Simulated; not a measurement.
A set of 12 reactions (ligand exchange), with CCSD(T)/CBS values in kJ/mol:

| reaction | ΔE |
| --- | --- |
| `C[O][GeH]` + NH₃ → `[NH2][GeH]` + CH₃OH | 9.6 |
| `C[SiH2][Zn][NH2]` + PH₃ → `C[SiH2]P` + `[NH2][ZnH]` | 1.4 |
| `C[SiH2][Al]([F])[SiH3]` + `[OH][Ge][OH]` → `[OH][Ge][O][SiH3]` + `C[SiH2][AlH][F]` | -99.0 |
| `C[CH2][GaH][NH2]` + `O[SiH2]O` → `[NH2][GaH][O][SiH2]O` + `CC` | -99.2 |
| `[CH3][Y]([CH3])[CH3]` + HCl → `[CH3][Y]([CH3])[Cl]` + CH₄ | -267.1 |
| `[F][Ge]([F])([F])[I]` + `CC(=O)O` → `CC(=O)[O][Ge]([F])([F])[F]` + HI | 42.0 |
| `F[SiH2][AlH2]` + NH₃ → `N[SiH2][AlH2]` + H–F | 81.0 |
| `N[Si@H](Cl)[Si@@H](N)F` + `C=N` → `C=N[SiH](N)Cl` + `N[SiH2]F` | -62.3 |
| `Cl[SiH](Cl)C[CH2][GeH3]` + `N[SiH](F)F` → `F[SiH](F)N[SiH](Cl)Cl` + `C[CH2][GeH3]` | -66.1 |
| `N[SiH2]S[SiH](N)O` + HBr → `N[SiH](O)Br` + `N[SiH2]S` | -17.7 |
| `[BH2][GeH2][CH]=O` + HBr → `[BH2][GeH2][Br]` + `C=O` | -104.0 |
| `N=C=C[O][AlH2]` + `N=CS` → `[AlH2]/[N]=C\S` + `N=C=CO` | 52.5 |

Calculated with an electronic-structure code (gas phase, PBE0-D4/def2-TZVP geometries, no zero-point term in ΔE). CBS: MP2 limit from def2 TZ/QZ plus the TZ coupled-cluster correction, frozen cores. This one scheme is used for every species. Functionals use def2-TZVPP. Elements past krypton have def2 core potentials. For Br, Ga, Ge, I, Y outer-core shells are correlated without core-valence functions, which leaves a few kJ/mol of doubt a bond. Scalar relativity is left out up to krypton. One conformer a species, not always the lowest. Close contacts that the SMILES don't draw, and that count in the energies: Ge···O 2.15 Å in `CC(=O)[O][Ge]([F])([F])[F]`.

(1) Give the mean, mean absolute and largest difference (level minus CCSD(T)/CBS, kJ/mol) for: PBE-D4, r2SCAN-D4, PBE0-D4, PBE, PBE0, MP2/def2-TZVPP, SCS-MP2/def2-TZVPP, CCSD/def2-TZVPP, CCSD(T)/def2-TZVPP, HF/def2-QZVPP, SCS-MP2/def2-QZVPP, HF/CBS(def2), MP2/CBS(def2), CCSD/CBS(def2). (Best estimate.)

The largest T1 diagnostic in the set is 0.016, for `[NH2][ZnH]` (customary mark 0.02).

CCSD(T)/CBS is a level of theory with its own doubt, and the functionals carry their triple-zeta basis error, so these figures describe this set and don't rank the functionals.

Answers

(1) Computed: 
```tsv
level	mean	mean absolute	largest
PBE-D4	8.0	10.2	27.6
r2SCAN-D4	0.6	4.1	8.2
PBE0-D4	3.4	5.7	18.6
PBE	7.5	9.3	28.0
PBE0	2.9	4.9	18.7
MP2/def2-TZVPP	-3.4	4.2	-10.1
SCS-MP2/def2-TZVPP	-4.2	5.2	-14.2
CCSD/def2-TZVPP	-2.1	3.1	-9.6
CCSD(T)/def2-TZVPP	-0.9	2.7	-13.0
HF/def2-QZVPP	-11.7	16.8	-28.2
SCS-MP2/def2-QZVPP	-3.9	4.9	-14.4
HF/CBS(def2)	-11.7	16.9	-28.5
MP2/CBS(def2)	-2.4	3.8	-9.8
CCSD/CBS(def2)	-1.2	2.4	-5.9
```

Wall-clock times of runs on species here (2 to 14 atoms): PBE-D4/def2-TZVPP single point (46 runs), 0.2 to 39 s each on 2 to 4 threads, plus one NVIDIA H100 GPU for 5 of the runs; r2SCAN-D4/def2-TZVPP single point (46 runs), 0.5 to 29 s each on 2 to 4 threads, plus one NVIDIA H100 GPU for 5 of the runs; CCSD(T)/def2-TZVPP single point (44 runs), 0.25 s to 5.2 min each on 2 to 4 threads, plus one NVIDIA H100 GPU for 6 of the runs; PBE0-D4/def2-TZVP vibrational analysis (40 runs), 1.2 s to 4.9 min each on 2 to 4 threads, plus one NVIDIA H100 GPU for 2 of the runs. They ran on various AMD EPYC, Arm Neoverse and Intel Xeon processors (where recorded). Some hosts and some GPUs were shared with other jobs. The program was a development build.
